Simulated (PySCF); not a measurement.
B97-3 on At+ (astatine, charge +1)

Configuration: [Xe] 4f14 5d10 6s2 6p4, high-spin 3P determinant. Computed with PySCF 2.14 in def2-QZVPPD with the def2 core potential (60 electrons) (8s7p5d4f1g, 91 functions), with scalar relativity through the core potential.

| Item | Value |
| --- | --- |
| Total energy | -262.1511 hartree |
| One-electron energy | -446.7703 hartree |
| Hartree (Coulomb) energy | 203.8639 hartree |
| Exchange-correlation energy | -19.2446 hartree |
| ⟨S²⟩ | 2.0033 |
| ⟨L²⟩ | 2.019 |
| Sum of ⟨r⟩ | 32.21 bohr |
| Sum of ⟨r²⟩ | 57.19 bohr² |
| Traceless quadrupole moment −½Σ⟨3z² − r²⟩ along its main axis | -2.47 e·bohr² |

```json
{"shell": "5s α", "electrons": "1", "mean orbital energy (hartree)": "-7.43989", "spread (hartree)": "0", "rms radius, mean of both spins (bohr)": "0.847"}
{"shell": "5s β", "electrons": "1", "mean orbital energy (hartree)": "-7.43136", "spread (hartree)": "0", "rms radius, mean of both spins (bohr)": "0.847"}
{"shell": "5p α", "electrons": "3", "mean orbital energy (hartree)": "-4.87489", "spread (hartree)": "0.02122", "rms radius, mean of both spins (bohr)": "0.958"}
{"shell": "5p β", "electrons": "3", "mean orbital energy (hartree)": "-4.86825", "spread (hartree)": "0.01413", "rms radius, mean of both spins (bohr)": "0.958"}
{"shell": "5d α", "electrons": "5", "mean orbital energy (hartree)": "-1.88967", "spread (hartree)": "0.02522", "rms radius, mean of both spins (bohr)": "1.20"}
{"shell": "5d β", "electrons": "5", "mean orbital energy (hartree)": "-1.87899", "spread (hartree)": "0.01669", "rms radius, mean of both spins (bohr)": "1.20"}
{"shell": "6s α", "electrons": "1", "mean orbital energy (hartree)": "-1.12155", "spread (hartree)": "0", "rms radius, mean of both spins (bohr)": "2.06"}
{"shell": "6s β", "electrons": "1", "mean orbital energy (hartree)": "-1.04324", "spread (hartree)": "0", "rms radius, mean of both spins (bohr)": "2.06"}
{"shell": "6p α", "electrons": "3", "mean orbital energy (hartree)": "-0.59938", "spread (hartree)": "0.03915", "rms radius, mean of both spins (bohr)": "2.61"}
{"shell": "6p β", "electrons": "1", "mean orbital energy (hartree)": "-0.54580", "spread (hartree)": "0", "rms radius, mean of both spins (bohr)": "2.61"}
```

Energies and moments cover only the electrons outside the core potential. Spin-orbit coupling is strong in this species (close to jj coupling), so the high-spin LS determinant is a model state, not a physical level.
